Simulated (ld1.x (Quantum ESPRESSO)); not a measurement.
Fe: RRKJ pseudisation with PBE, scalar-relativistic reference atom.

* Element: iron
* Generator: ld1.x (Quantum ESPRESSO) 7.5
* Type: norm-conserving RRKJ (Kleinman–Bylander form)
* Functional: PBE
* Relativity: scalar-relativistic
* Frozen core: [Ne] 3s2
* Valence charge: 14
* Reference configuration: 3p6 3d6 4s2 4p0
* Partial waves: 3p (bound): rc 1.40 bohr; 3d (bound): rc 1.45 bohr; 4s (bound): rc 2.65 bohr
* Local potential: the s channel
* Core correction: none
* rho0: 0.02

Question: Estimate the cutoffs (Ry, on a coarse ladder) from which the occupation-weighted sum of valence levels, in a spherical-Bessel basis at the reference potential, stays within 10 and 1 mRy of its value at 400 Ry.

Answer: 90 Ry and 120 Ry.

Question: Does the potential have ghost states?

Answer: No extra level below or beside the all-electron valence levels (p, d, s, f tested).

Question: Which valence shell sets the plane-wave cutoff?

Answer: 3d: its level needs 90 Ry to come within 1 mRy, against 70 Ry for 3p.

Question: Tests: 3p6 3d6 4s1 4p0; 3p6 3d6 4s0 4p0; 3p6 3d5 4s0 4p0; 3p6 3d6.5 4s1.5 4p0; 3p6 3d6 4s0 4p1; 3p5 3d6 4s2 4p0; 3p6 3d6 4s1 4p1. Which has the largest error in its energy relative to the reference configuration, and how large is it?

Answer: 3p6 3d6 4s0 4p1, with -1143 meV (all-electron minus pseudo) on +13.78 eV.

Run time: the calculation behind this took 2.4 s of wall time on one thread (processor not recorded).
